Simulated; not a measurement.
Species: Ar+. Configuration: [Ne] 3s2 3p3 4p2 (not the ground configuration). All-electron calculation, scalar-relativistic Kohn-Sham, PBE, spin-unpolarised, spherical densities, finite nucleus; Fermi nuclear charge, rms radius 3.4274 fm. Program: a radial shooting solver on a logarithmic mesh with Libxc functionals.

Local quantities along the radius. ELF = 1/(1 + alpha^2) is the electron localisation function; alpha = (tau - tau_W)/tau_unif compares the Pauli kinetic energy density with that of the uniform gas. tau is taken from the large components.

| r (bohr) | ELF | alpha |
|---|---|---|
| 0.004171 | 1.000 | 0.01204 |
| 0.004779 | 1.000 | 0.01232 |
| 0.005475 | 1.000 | 0.01268 |
| 0.006273 | 1.000 | 0.01312 |
| 0.007187 | 1.000 | 0.01367 |
| 0.008168 | 1.000 | 0.01430 |
| 0.009358 | 1.000 | 0.01512 |
| 0.01072 | 1.000 | 0.01614 |
| 0.01228 | 1.000 | 0.01740 |
| 0.01407 | 1.000 | 0.01899 |
| 0.01612 | 1.000 | 0.02100 |
| 0.01832 | 0.999 | 0.02341 |
| 0.02099 | 0.999 | 0.02672 |
| 0.02405 | 0.999 | 0.03111 |
| 0.02756 | 0.999 | 0.03704 |
| 0.03157 | 0.998 | 0.04526 |
| 0.03588 | 0.997 | 0.05611 |
| 0.04111 | 0.995 | 0.07276 |
| 0.0471 | 0.991 | 0.09779 |
| 0.05396 | 0.982 | 0.1366 |
| 0.06182 | 0.962 | 0.1988 |
| 0.07026 | 0.921 | 0.2930 |
| 0.0805 | 0.828 | 0.4557 |
| 0.09223 | 0.661 | 0.7158 |
| 0.1057 | 0.457 | 1.091 |
| 0.1211 | 0.304 | 1.514 |
| 0.1376 | 0.242 | 1.768 |
| 0.1576 | 0.259 | 1.692 |
| 0.1806 | 0.358 | 1.338 |
| 0.2069 | 0.523 | 0.9541 |
| 0.237 | 0.685 | 0.6786 |
| 0.2716 | 0.790 | 0.5151 |
| 0.3087 | 0.842 | 0.4338 |
| 0.3536 | 0.861 | 0.4026 |
| 0.4051 | 0.845 | 0.4276 |
| 0.4642 | 0.771 | 0.5453 |
| 0.5318 | 0.564 | 0.8788 |
| 0.6044 | 0.277 | 1.617 |
| 0.6925 | 0.117 | 2.742 |
| 0.7933 | 0.117 | 2.745 |
| 0.9089 | 0.288 | 1.573 |
| 1.041 | 0.621 | 0.7814 |
| 1.184 | 0.800 | 0.4997 |
| 1.356 | 0.842 | 0.4330 |
| 1.553 | 0.790 | 0.5150 |
| 1.78 | 0.577 | 0.8565 |
| 2.039 | 0.201 | 1.992 |
| 2.318 | 0.046 | 4.543 |
| 2.655 | 0.026 | 6.091 |
| 3.042 | 0.072 | 3.593 |
| 3.485 | 0.242 | 1.769 |
| 3.993 | 0.414 | 1.191 |
| 4.574 | 0.451 | 1.102 |
| 5.199 | 0.392 | 1.246 |
| 5.957 | 0.267 | 1.657 |
| 6.824 | 0.134 | 2.539 |
| 7.819 | 0.047 | 4.517 |
| 8.958 | 0.011 | 9.528 |
| 10.18 | 0.002 | 22.91 |
| 11.66 | 0.000 | 71.39 |

On this mesh the ELF has minima near r = 0.14, 0.79, 2.7 bohr, which separate the shells, and maxima near 0.35 (0.86), 1.4 (0.84), 4.6 (0.45).

The calculation behind this took 0.06 s of wall time on one thread (processor not recorded).
